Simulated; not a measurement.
Reactions of `BCBr`.

Computed with an electronic-structure code on PBE0-D4/def2-TZVP structures; ΔE is electronic, products minus reactants. CCSD(T)/CBS is the MP2 limit (def2-TZVPP, def2-QZVPP) plus CCSD(T) − MP2 in def2-TZVPP, frozen cores. This one scheme is used for every species. Functionals use def2-TZVPP. For Br, Ga, Ge, Se outer-core shells are correlated without core-valence functions, which leaves a few kJ/mol of doubt a bond. Scalar relativity is left out up to krypton. One conformer a species, not always the lowest. Close contacts that the SMILES don't draw, and that count in the energies: Br···B 2.32 Å in `BCBr`.

| reaction | CCSD(T)/CBS(def2) (kJ/mol) |
| --- | --- |
| `BCBr` + `[SH][GeH3]` → `B[S][GeH3]` + `CBr` | -76 |
| `BCBr` + H₂ → `CBr` + BH₃ | ? |
| `BCBr` + `[CH3][Al]([CH3])[NH2]` → `B[NH][Al]([CH3])[CH3]` + `CBr` | -111 |
| `BCBr` + `N[SiH](F)F` → `BN[SiH](F)F` + `CBr` | -113 |
| `BCBr` + `C[SiH2]N` → `BCN[SiH2]C` + HBr | 44 |
| `BCBr` + `N=C[SeH]` → `BC/N=C/[SeH]` + HBr | ? |
| `BCBr` + `[OH][GaH2]` → `B[O][GaH2]` + `CBr` | -112 |
| `BCBr` + `C[SiH2]O` → `BO[SiH2]C` + `CBr` | -120 |

(1) Fill in the missing values. (Best estimate.)

Largest T1 diagnostic: 0.016, for `B[O][GaH2]`.

Results:

(1) The calculation gave: `BCBr` + H₂ → `CBr` + BH₃: +7.7 kJ/mol; `BCBr` + `N=C[SeH]` → `BC/N=C/[SeH]` + HBr: +20.8 kJ/mol.

Wall times of runs on species here (2 to 15 atoms): PBE0-D4/def2-TZVPP single point (19 runs), 0.05 to 3.9 s each; PBE0-D4/def2-TZVP vibrational analysis (16 runs), 0.15 s to 2.2 min each. They ran on 2 to 4 threads of various AMD EPYC, Arm Neoverse and Intel Xeon processors (where recorded). Some hosts were shared, and the program was a development build.
